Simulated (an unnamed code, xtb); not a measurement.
One start relaxed at several levels (xtb for GFN2-xTB, else the unnamed code in def2-TZVP; correlated levels with the program's default frozen cores; the unnamed code runs restricted): PH5, start shape: trigonal bipyramidal.

```xyz
6

P      0.0000     0.0000     0.0000
H      0.4427     0.9385     0.9878
H     -0.4427    -0.9385    -0.9878
H     -0.0756     1.0540    -0.9675
H     -1.1404    -0.3132     0.8087
H      1.2160    -0.7407     0.1587
```
Charge 0, spin multiplicity 1.

Bonds are judged by distance (1.2 times the sum of covalent radii, 1.32 for bridging hydrogen, 1.5 where pieces are held stiffly; atoms across a flat four-ring of two O, N, S or halogen bridges, and doubly bridged s-block atoms, are not joined).

```csv
level,first stationary point,lowering from it (kcal/mol),final structure,point group,P–H bonds (Å),lowest mode (cm⁻¹),"rough cost (core-s, shared machine)"
GFN2-xTB,minimum,0.0,"same bonds, trigonal bipyramidal",D3h,1.383 to 1.487,516,-
HF,minimum,0.0,"same bonds, trigonal bipyramidal",D3h,1.407 to 1.468,661,4
r2SCAN0,minimum,0.0,"same bonds, trigonal bipyramidal",D3h,1.420 to 1.475,524,10
MP2,minimum,0.0,"same bonds, trigonal bipyramidal",D3h,1.416 to 1.469,565,9
CCSD(T),minimum,0.0,"same bonds, trigonal bipyramidal",D3h,1.422 to 1.474,537,40
```
